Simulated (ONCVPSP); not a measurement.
**Debugging a pseudopotential input (C, ONCVPSP 4.0.1)**

Command:

```bash
oncvpsp.x < C.dat > C.out
```

Input:

```
# ATOM AND REFERENCE CONFIGURATION
# atsym  z   nc   nv     iexc    psfile
  C 6.00    0    3        4      upf
#
#   n    l    f
    1    0    2.00
    2    0    2.00
    2    1    2.00
#
# PSEUDOPOTENTIAL AND OPTIMIZATION
# lmax
    2
#
#   l,   rc,      ep,       ncon, nbas, qcut
    0    0.50    0.00    3    7   28.90
    1    2.40    0.00    4    8    5.50
    2    2.10    0.20    3    7    4.70
#
# LOCAL POTENTIAL
# lloc, lpopt,  rc(5),   dvloc0
    4    5    0.35    0.00
#
# VANDERBILT-KLEINMAN-BYLANDER PROJECTORs
# l, nproj, debl
    0    2    1.10
    1    2    1.40
    2    2    0.30
#
# MODEL CORE CHARGE
# icmod, fcfact, rcfact
    3    4.00    4.00
#
# LOG DERIVATIVE ANALYSIS
# epsh1, epsh2, depsh
  -12.00    5.00    0.04
#
# OUTPUT GRID
# rlmax, drl
    6.00    0.01
#
# TEST CONFIGURATIONS
# ncnf
    4
# nvcnf
#   n    l    f
    3
    1    0    2.00
    2    0    2.00
    2    1    1.00
#
    3
    1    0    2.00
    2    0    2.00
    2    1    0.00
#
    3
    1    0    2.00
    2    0    1.00
    2    1    0.00
#
    3
    1    0    2.00
    2    0    0.00
    2    1    4.00
#
```

This is an input that runs to its end, with one change: model core set to icmod 3, fcfact 4.00, rcfact 4.00. The unchanged file is no sound one. Note: ghosts flagged at negative energy: p at -5.6 eV; GHOST(+) flagged for d at 9.8 eV. A true bound ghost makes a file unfit for plane-wave use.

Problem. How does the run end?

Solution. The program stops during the generation: "modcore3: ERROR ircc (core-valence charge crossover) not found".

```
         0.01000     0.27211        2.26
         0.00100     0.02721        5.13
         0.00010     0.00272        8.12
         0.00001     0.00027       10.65

Construct Vanderbilt / Kleinmman-Bylander projectors

B matrix Hermiticity error, ll=   0
   1   2    1.0661E-03

  Orthonormal projector coefficients -2.7263E+01 -6.2538E+00

B matrix Hermiticity error, ll=   1
   1   2   -2.7232E-05

  Orthonormal projector coefficients -1.0259E+01 -7.8301E-01

B matrix Hermiticity error, ll=   2
   1   2    5.4102E-07

  Orthonormal projector coefficients -9.7016E+00 -1.1522E+00

Model core correction analysis
  based on d2Exc/dn_idn_j

d2excae - all-electron derivatives

   -4.133195D-01   -1.377128D-02   -1.025576D-02
   -1.378021D-02   -5.038905D-02   -4.242127D-02
   -1.026036D-02   -4.242534D-02   -3.933224D-02

d2excps - pseudofunction derivatives with no core correction

   -4.019714D-01   -1.357954D-02   -3.975573D-03
   -1.358966D-02   -4.894669D-02   -4.338179D-02
   -3.977140D-03   -4.338390D-02   -4.027636D-02

rms 2nd derivative error    4.860102E-03

modcore3: ERROR ircc (core-valence charge crossover)         not found
```

Time and hardware: of two timed runs behind this (1 unconverged or failed), the shorter lasted 1.2 s of wall time and the longer 3 s, on one thread (processor not recorded).
